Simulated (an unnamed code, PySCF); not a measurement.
Sb(Me)2(TeH) (C2H7SbTe), SMILES [TeH][Sb]([CH3])[CH3]. Atoms are numbered in the order given.

```xyz
11

Sb    -1.1111     0.4386     0.0000
C     -1.5985    -0.9643     1.5864
H     -1.2285    -0.5734     2.5441
H     -2.6925    -1.0728     1.6376
H     -1.1444    -1.9458     1.3926
C     -1.5985    -0.9643    -1.5864
H     -1.2285    -0.5734    -2.5441
H     -1.1444    -1.9458    -1.3926
H     -2.6925    -1.0728    -1.6376
Te     1.6154    -0.0988     0.0000
H      1.9780     1.5258     0.0000
```
Charge 0, spin multiplicity 1.

Geometry: PBE0-D3(BJ)/def2-SVP. The structure was generated by enumeration; whether it is a known compound was not checked. The def2 effective core potentials stand for the cores of Sb, Te; spin–orbit coupling is left out.

Vertical ionisation energy (IE) and electron affinity (EA) in eV. Rows of orbital energies are one-electron estimates. Where ΔSCF, EOM or ADC give a negative EA the extra electron is unbound and the value depends on the basis.

| level | IE | EA |
|---|---|---|
| −ε(HOMO), −ε(LUMO), HF/def2-TZVP (PySCF) | 8.43 | -1.48 |
| −ε(HOMO), −ε(LUMO), PBE/def2-TZVP (PySCF) | 5.20 | 1.99 |
| ΔSCF, PBE0/def2-SVPD (unnamed code), final states of multiplicity 2 and 2 | 8.06 | -0.08 |
| ΔSCF, PBE/def2-SVPD (unnamed code), final states of multiplicity 2 and 2 | … | … |

**Question.** Some entries are withheld; supply them. (Estimate from the structure and the level; the computed values follow.)

**Answer.** 
- ΔSCF, PBE/def2-SVPD (unnamed code), final states of multiplicity 2 and 2, IE: 7.97
- ΔSCF, PBE/def2-SVPD (unnamed code), final states of multiplicity 2 and 2, EA: -0.05

**Question.** What vertical singlet–triplet gap does ΔSCF give with PBE0/def2-SVPD (unnamed code) and with PBE/def2-SVPD (unnamed code)? (The exact figures need the calculation; the answer reports its results.)

**Answer.** 3.35 and 3.25 eV (triplet above singlet where positive).
